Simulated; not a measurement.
Species: CBr4, SMILES `BrC(Br)(Br)Br` (charge 0, multiplicity 1), formula CBr₄.

Task: How many basis functions does frozen-core CCSD(T)/cc-pVTZ // B3LYP-D3(BJ)/def2-TZVP run with an electronic-structure code use, how many core orbitals are frozen, and how many electrons are correlated?

Result: 202 basis functions and 37 frozen orbitals, which leaves 72 correlated electrons (filled d shells below the valence shell are correlated). Core time is of the order of minutes.
